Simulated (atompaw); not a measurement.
# Pseudopotential generation for ruthenium (Ru): PAW (atompaw), PBE, scalar-relativistic.

* Element: Ru
* Generator: atompaw 4.2.0.5
* Type: PAW
* Functional: PBE
* Relativity: scalar-relativistic
* Frozen core: [Ar] 3d10 4s2
* Valence charge: 14
* Reference configuration: 4p6 4d6.5 5s0 5p0 (charge +1.5)
* Partial waves: 5s (bound, empty): rc 2.45 bohr; 5s channel at -0.25 Ry: rc 2.45 bohr; 4p (bound): rc 1.60 bohr; 5p (bound, empty): rc 2.45 bohr; 4d (bound): rc 1.35 bohr; 4d channel at -0.95 Ry: rc 2.45 bohr
* Local potential: troulliermartins scheme with l = 3 at 0 Ry, radius 2.10 bohr
* Core correction: smooth core density matched at 2.40 bohr
* Augmentation charge: sinc compensation charge, radius 1.95 bohr; PAW radius 2.45 bohr; waves and projectors: custom rrkj vanderbiltortho

Question: Is a potential produced?

Answer: No. atompaw 4.2.0.5 stopped with "atompaw: The overlap operator has at least one negative eigenvalue!": the overlap operator built from these waves and projectors is not positive definite.

Time and hardware: the atompaw run behind this lasted 2.3 s of wall time on one thread (processor not recorded).
